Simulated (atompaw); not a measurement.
# PBE PAW (atompaw) dataset for promethium (Pm), scalar-relativistic all-electron reference.

atompaw 4.2.0.5 was run on this input:

```
Pm 61
GGA-PBE scalarrelativistic loggrid 2001 logderivrange -5 5 251
6 6 5 4 0 0
6 0 1.75
6 1 0.25
5 2 0
4 3 5
0 0 0
c
c
c
c
v
v
c
c
c
v
v
c
c
v
v
3
2.65 2.60 1.95 2.55
n
n
y
0.9
n
y
0.25
n
custom polynom vanderbiltortho besselshape
bessel
2.65
1.95
2.45
2.65
2.65
2.65
0.90
0.90
PWSCFOUT
UPFDX 0.0125d0 UPFXMIN -7.d0 UPFZMESH 61.d0
END
```

Command:

```bash
atompaw < Pm.input > Pm.log
```

The program printed (summary file):

```
Completed calculations for Pm (AE)

 Exchange-correlation type: GGA, Perdew-Burke-Ernzerhof

 Radial integration grid is logarithmic
 r0 =   1.1058793E-04 h =   6.7458638E-03   n =      2001 rmax =   8.0000000E+01

 Scalar relativistic calculation

 AEatom converged in  38 iterations
   nz     =  61.00
   delta  =       3.204966569908E-15

 All Electron Orbital energies:
  n  l      occupancy      energy
  1  0      2.0000000E+00 -3.3092643E+03
  2  0      2.0000000E+00 -5.3806111E+02
  3  0      2.0000000E+00 -1.1735104E+02
  4  0      2.0000000E+00 -2.3351259E+01
  5  0      2.0000000E+00 -3.1019276E+00
  6  0      1.7500000E+00 -2.7393972E-01
  2  1      6.0000000E+00 -4.8047865E+02
  3  1      6.0000000E+00 -9.9273148E+01
  4  1      6.0000000E+00 -1.7420176E+01
  5  1      6.0000000E+00 -1.6904713E+00
  6  1      2.5000000E-01 -1.0097723E-01
  3  2      1.0000000E+01 -7.4507597E+01
  4  2      1.0000000E+01 -9.0458490E+00
  5  2      0.0000000E+00 -1.5063845E-01
  4  3      5.0000000E+00 -1.8165341E-01

 Total energy
   Total                    :   -20041.08884386865611

 ---
 Completed calculations for Pm (SC)

 Exchange-correlation type: GGA, Perdew-Burke-Ernzerhof

 Radial integration grid is logarithmic
 r0 =   1.1058793E-04 h =   6.7458638E-03   n =      2001 rmax =   8.0000000E+01

 Scalar relativistic calculation

 SCatom converged in   8 iterations
   nz     =  61.00
   delta  =       4.387463043712E-15

 Valence Electron Orbital energies:
  n  l      occupancy      energy
   5  0      2.0000000E+00 -3.1019276E+00
   6  0      1.7500000E+00 -2.7393972E-01
   5  1      6.0000000E+00 -1.6904713E+00
   6  1      2.5000000E-01 -1.0097723E-01
   5  2      0.0000000E+00 -1.5063845E-01
   4  3      5.0000000E+00 -1.8165341E-01

 Total energy
   Total                    :   -20041.08884386706995
   Valence                  :     -568.83500280551493

 PAW parameters:
       lmax =            3
         rc =    2.6520292359007502
        irc =         1496
   rc_shape =    2.6164875860623056
    rc_vloc =    1.9576532512976508
    rc_core =    2.5640661720203699
   Vloc: truncated form - Vps(r)=A.sin(qr)/r for r<rc
   Projector type: polynomial pseudization + Vanderbilt ortho.
   Bessel compensation charge shape zeroed at   2.6165E+00

 Number of basis functions     8
 No.   n  nodes  l      Energy         Cp coeff         Occ
  1    5    4    0   -0.3101928E+01 -0.4415447E+01  0.2000000E+01
  2    6    5    0   -0.2739397E+00 -0.5602799E+01  0.1750000E+01
  3    5    3    1   -0.1690471E+01  0.1159535E+01  0.6000000E+01
  4    6    4    1   -0.1009772E+00  0.2155963E+03  0.2500000E+00
  5    5    2    2   -0.1506385E+00 -0.1050993E+03  0.0000000E+00
  6  999    3    2    0.9000000E+00 -0.9454366E+00  0.0000000E+00
  7    4    0    3   -0.1816534E+00 -0.2829500E+02  0.5000000E+01
  8  999    1    3    0.2500000E+00 -0.1496830E+02  0.0000000E+00

 Eigenvalues of overlap operator (in the basis of projectors):
    1        6.91637200E-02
    2        4.93323357E-01
    3        6.94323605E-01
    4        2.04440915E+00
    5        1.51518926E+01
    6        1.62257440E+02
    7        2.68600053E+02
    8        4.36692789E+02

 Orbital leakage outside PAW augmentation regions
   orb  is_core?  %out_of_sphere
   1 0    T           0.00
   2 0    T           0.00
   3 0    T          -0.00
   4 0    T           0.00
   5 0    F           1.85
   6 0    F          89.86
   2 1    T          -0.00
   3 1    T          -0.00
   4 1    T           0.00
   5 1    F           7.02
   6 1    F          96.90
   3 2    T           0.00
   4 2    T           0.00
   5 2    F          57.67
   4 3    F           3.39

 Summary of PAW energies
   Total valence energy     :   -568.83505034499797
   Smooth energy            :     87.85991780705861
   One center               :   -656.69496815205662
   Smooth kinetic           :     91.76426369562529
   Vloc energy              :      4.39019770751609
   Smooth exch-corr         :    -14.68434016623341
   One-center xc            :   -442.54214267862244
```

The run took about 13 s on one core of a shared server CPU.
